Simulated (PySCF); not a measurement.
Mapped SMILES: `[CH2:1]=[C:2]([CH:3]=[O:4])[SiH:5]([SiH3:6])[SiH3:7]`. Each H is labelled by its parent atom. Ha(C1) is cis to C3; Hb(C1) is trans to C3.

PySCF 2.14 calculation with coordinates at the GFN2-xTB level and PBE0/pcSseg-1 with gauge-including orbitals; isolated molecule, rapidly exchanging positions averaged, a single conformation, relativity neglected.

δ = σ(ref) − σ, references computed at the same level: TMS for $^{13}$C (σref 186.93) and $^{1}$H (σref 31.72) and $^{29}$Si (σref 349.16); H2O for $^{17}$O (σref 336.08).

```tsv
atoms	nucleus	count	δ (ppm)
Si6/Si7	$^{29}$Si	2	-107.7
Hb(C1)	$^{1}$H	1	7.40
H(Si5)	$^{1}$H	1	4.01
O4	$^{17}$O	1	?
H(Si6)/H(Si7)	$^{1}$H	6	3.60
C2	$^{13}$C	1	159.3
C1	$^{13}$C	1	154.4
Ha(C1)	$^{1}$H	1	?
H(C3)	$^{1}$H	1	9.78
C3	$^{13}$C	1	203.7
Si5	$^{29}$Si	1	?
```

Complete the table.

## Answers


- Ha(C1): 6.96 ppm, hydrogen on a β carbon of a C=C–C=O unit; a vinylic proton, deshielded by the sp2 carbon and the C=C anisotropy
- O4: 697.8 ppm, aldehyde oxygen
- Si5: -83.0 ppm, silicon bonded to C, 2 Si, H

Shifts are as computed. Against solution values, carbons near 30 ppm lie about +3 ppm off and those near 130 ppm about +5 ppm. Of 1211 compounds with measured shifts, 218 miss one by over three times the rms of a fit or turn the order of signals round; such compounds aren't used in these exercises. Unscaled 17O shifts of doubly bonded oxygen tend to come out too high, by tens of ppm or more. Experimental scales use liquid or dissolved standards, which lie at an offset from isolated H2O (liquid H2O: subtract about 36 ppm).

Cost: the PBE0/pcSseg-1 NMR shielding run behind this (17 atoms in its input) took 1.8 min of wall time on one thread of Intel Xeon at 2.5 GHz, with a peak memory of 0.85 GiB. The host was shared, so the time is rough.
